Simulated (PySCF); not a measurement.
How the functional moves excitation energies

C3H7ClGe.
SMILES: `[Cl][GeH]1[CH2]C[CH2]1`

Linear-response calculations in the def2-SVPD basis (PySCF; singlets by full response, triplets Tamm–Dancoff, core orbitals frozen in the response; HF means time-dependent Hartree–Fock). 'Strongest' is the level of largest summed f among the singlets computed (10 roots, of which the last may lack a degenerate partner); it can jump between rows when another state enters that window. S1 is the lowest singlet of each run and needn't be the same state throughout; f(S1) is that of one state. The structure is a single PBE0-D3(BJ)/def2-SVP conformer in the gas phase; no vibrational or solvent corrections. Relativistic effects, spin–orbit coupling among them, are left out although an element past zinc is present.

```
functional                               kind  S1 (eV)  f(S1)  strongest (eV)  T1 (eV)  HOMO (eV)  gap (eV)  ionisation energy, ΔSCF (eV)
       LDA                                LDA     5.81  0.007            6.99     5.47      -6.87      5.61                          9.73
       PBE                                GGA     5.90  0.007            7.07     5.51      -6.75      5.72                          9.57
     B3LYP  global hybrid, 20% exact exchange     6.30  0.010            7.67     5.85      -7.75      7.34                          9.85
      PBE0  global hybrid, 25% exact exchange     6.48  0.010            7.91     6.00      -7.98      7.85                          9.89
 BHandHLYP  global hybrid, 50% exact exchange     6.93  0.014            7.76     6.38      -9.08      9.79                         10.02
 CAM-B3LYP             range-separated hybrid     6.66  0.013            8.19     6.16      -9.29     10.08                         10.07
   wB97X-D             range-separated hybrid     6.74  0.014            8.39     6.27      -9.80     11.38                         10.02
   LC-wPBE             range-separated hybrid     7.09  0.015            8.11     6.49     -10.65     12.59                         10.28
        HF                       Hartree–Fock     7.87  0.024            8.54     6.89     -10.82     13.09                   not settled
```

S1 runs from 5.81 eV (LDA) to 7.87 eV (HF), a spread of 2.06 eV, while the orbital gap spreads over 7.5 eV. Along PBE (0%), B3LYP (20%), PBE0 (25%), BHandHLYP (50%), HF (100%) S1 rises with the share of exact exchange. −ε(HOMO) comes closest to its own ΔSCF ionisation energy with wB97X-D (-0.22 eV) and misses most with LDA (-2.86 eV). 'Not settled' means that the ion's SCF failed to converge or may have ended in another state than the lowest.

Without π bonds the low states are Rydberg-like; a valence basis with one diffuse set may place them up to an eV too high.

Timing: 9 timed runs behind this (inputs of 12 atoms) needed 21 s to 2.6 min of wall time each (median 93 s), on one thread of Arm Neoverse V1 or Intel Xeon Platinum 8488C. Of these: TDDFT HF/def2-SVPD, 21 s; TDDFT CAM-B3LYP/def2-SVPD, 91 s; TDDFT wB97X-D/def2-SVPD, 91 s; TDDFT LC-wPBE/def2-SVPD, 1.9 min; TDDFT LDA/def2-SVPD, 1.9 min; TDDFT PBE/def2-SVPD, 2.6 min. The times give a sense of scale, and aren't a controlled comparison. The hosts were shared, so the times are rough.
